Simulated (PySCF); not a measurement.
C₅H₈O₂Si.
Structure used (GFN2-xTB), in Å, numbered top down from 1:
```
atom  x, y, z in Å
Si1    2.964   -0.301   -0.086
O2     1.717    0.728    0.209
C3     0.427    0.407    0.130
C4    -0.560    1.260    0.375
C5    -2.008    0.867    0.280
C6    -2.112   -0.575   -0.121
C7    -1.048   -1.328   -0.340
O8     0.248   -0.905   -0.233
H9     2.921   -0.787   -1.464
H10    4.046    0.637    0.167
H11    2.940   -1.429    0.844
H12   -0.317    2.271    0.654
H13   -2.528    1.500   -0.452
H14   -2.511    1.029    1.243
H15   -3.097   -0.998   -0.230
H16   -1.087   -2.368   -0.629
```

Vertical excitations from PySCF (density fitting, frozen core in the response, grid level 2 and gas phase unless stated; continuum runs use non-equilibrium linear response for the excitations) on a GFN2-xTB geometry. Reference run:

```csv
settings,"S1, eV (f)","S2, eV (f)","S3, eV (f)","S4, eV (f)","S5, eV (f)","S6, eV (f)","T1, eV (Tamm–Dancoff)",mean α (au)
"PBE0/def2-SVPD, full TDDFT, 6 singlets",5.00 (0.007),5.26 (0.003),5.71 (0.003),6.17 (0.004),6.42 (0.000),6.46 (0.010),3.83,88.7
```

Task: What do these settings give: (1) B3LYP/6-311G**, IEF-PCM tetrahydrofuran, TDA, 3 singlets; (2) LC-wPBE/MINI, grid level 3, full TDDFT, 12 singlets?

Result: 
```csv
settings,"S1, eV (f)","S2, eV (f)","S3, eV (f)","S4, eV (f)","S5, eV (f)","S6, eV (f)","T1, eV (Tamm–Dancoff)",mean α (au)
"B3LYP/6-311G**, IEF-PCM tetrahydrofuran, TDA, 3 singlets",5.12 (0.001),5.13 (0.013),6.07 (0.000),–,–,–,3.91,98.2
"LC-wPBE/MINI, grid level 3, full TDDFT, 12 singlets",5.79 (0.018),7.79 (0.007),7.89 (0.000),8.36 (0.960),8.53 (0.001),9.05 (0.000),–,56.2
```

(1) S1 moves by +0.12 eV; functional, basis, environment and response scheme change together, so the shift can't be laid on one. (2) S1 moves by +0.79 eV; functional and basis change together, so the shift can't be laid on one. States are counted by energy in each run and needn't keep their character from row to row.

All basis functions are spherical, in the Pople sets too.

Task: Give the leading configurations of S1 (H = HOMO, L = LUMO) and the HOMO–LUMO gap of each run.

Result: 
| settings | S1 configurations (weight) | S1 (eV) | orbital gap (eV) | S1 − gap (eV) |
| --- | --- | --- | --- | --- |
| PBE0/def2-SVPD, full TDDFT, 6 singlets | H→L 0.99 | 5.00 | 6.18 | -1.18 |
| B3LYP/6-311G**, IEF-PCM tetrahydrofuran, TDA, 3 singlets | H→L+1 0.99 | 5.12 | 5.89 | -0.77 |
| LC-wPBE/MINI, grid level 3, full TDDFT, 12 singlets | H→L 0.94 | 5.79 | 11.17 | -5.38 |

Where S1 or the frontier orbitals are degenerate, the weights hang on an arbitrary mixing within the set.

One conformer (not necessarily the lowest) at the GFN2-xTB geometry, without vibrations or thermal averaging.

Run times: 3 timed runs behind this (inputs of 16 atoms) took 19 to 77 s of wall time each, on one thread of Arm Neoverse N1. For example: TDDFT LC-wPBE/MINI, 19 s; TDDFT PBE0/def2-SVPD, 77 s. Each time covers all that its run computed. The hosts were shared with other jobs.
